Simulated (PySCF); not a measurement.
triethyl borate: full NMR table

| Property | Result |
| --- | --- |
| Formula | C6H15BO3 |
| SMILES | CCOB(OCC)OCC |
| Point group of the computed structure | C1 |
| Carbon signals | 2 |
| Proton signals | 2 |

Atom-mapped SMILES (the numbers label the heavy atoms): `[CH3:1][CH2:2][O:3][B:4]([O:5][CH2:6][CH3:7])[O:8][CH2:9][CH3:10]`; H(Xn) means a hydrogen on atom n.

Relativity neglected, one computed conformer, averaged over atoms made equivalent by symmetry, fast rotation or ring inversion, no solvent model. σ from GIAO-PBE/pcSseg-1; structure optimised with PBE0-D3(BJ)/def2-SVP; PySCF 2.14.

References, each an isolated molecule treated in the same way: $^{1}$H and $^{13}$C against TMS; BF3·OEt2 for $^{11}$B; H2O for $^{17}$O.

| carbon | δC, type | δH (multiplicity) | HMBC from (2–3 bonds) | span of the C tensor (ppm) |
| --- | --- | --- | --- | --- |
| C1/C7/C10 | 19.1, CH3 | 1.15 (t) | H(C2)/H(C6)/H(C9) | 36 |
| C2/C6/C9 | 62.6, CH2 | 3.97 (q) | H(C1)/H(C7)/H(C10) | 74 |

Other nuclei:
```tsv
atoms	nucleus	environment	δ (ppm)	σ (ppm)
B4	$^{11}$B	boron bonded to 3 O	14.2	80.5
O3/O5/O8	$^{17}$O	oxygen bonded to C, B	111.1	223.5
```

1. δC 62.6: sp3 CH2 bonded to O; deshielded by the electronegative neighbour.
2. δC 19.1: methyl carbon; saturated and bonded to C and H only.
3. δH 3.97: hydrogen on an sp3 CH2 bonded to O; its carbon carries O, which withdraws density.
4. δH 1.15: hydrogen on a methyl carbon.

Shifts are as computed. Against solution values, carbons near 30 ppm lie about +2 ppm off and those near 130 ppm about +2 ppm. Of 1211 compounds with measured shifts, 218 miss one by over three times the rms of a fit or turn the order of signals round; such compounds aren't used in these exercises. Experimental scales use liquid or dissolved standards, which lie at an offset from isolated H2O (liquid H2O: subtract about 36 ppm). No couplings were computed; multiplicities are counted from neighbouring protons, with m where these are inequivalent, close in shift, in a saturated or five-membered ring or joined by F or P, and br s for small geminal =CH2 splittings.

Run time: the PBE/pcSseg-1 NMR shielding run behind this (25 atoms in its input) took 58 s on one thread of AMD EPYC 9R45, with a peak memory of 1 GiB. The host was shared with other jobs, which can slow a run.
